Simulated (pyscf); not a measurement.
`[AsH2][AsH][AsH2]` → `[AsH]=[AsH]` + `[AsH3]` (elimination; singlet surface; As–As, As–H broken, As–H formed). PySCF, gas phase, ωB97X-D3(BJ)/def2-SVP geometries. Energies in kcal/mol from the reactant's lowest structure found, which keeps one small imaginary mode (16i cm⁻¹).

```tsv
level	barrier	reaction energy
PBE/def2-TZVP	___	___
r²SCAN/def2-TZVP	58.9	+25.8
B3LYP-D3(BJ)/def2-TZVP	58.7	+25.2
PBE0-D3(BJ)/def2-TZVP	60.9	+28.7
ωB97M-D3(BJ)/def2-TZVP	65.2	+25.5
HF/def2-TZVP	___	+21.2
```

Question: Fill in the missing entries.

Answer: 
- PBE/def2-TZVP, barrier: 53.8
- PBE/def2-TZVP, reaction energy: +23.7
- HF/def2-TZVP, barrier: 83.7

The functionals in the table span 11.4 kcal/mol in this barrier, from PBE to ωB97M-D3(BJ)/def2-TZVP. The same reactants have a lower exit, to AsH₂• + •HAs–AsH₂ (no saddle counted: cutting one bond costs +48.3 kcal/mol at ωB97M-D3(BJ)/def2-TZVP, against +65.2 kcal/mol here). One saddle was located; it need not be the lowest between these sides. The saddle's closed-shell solution is unstable to symmetry breaking; treat the barriers with care. Elements up to Kr have no core potential and no relativistic terms here.
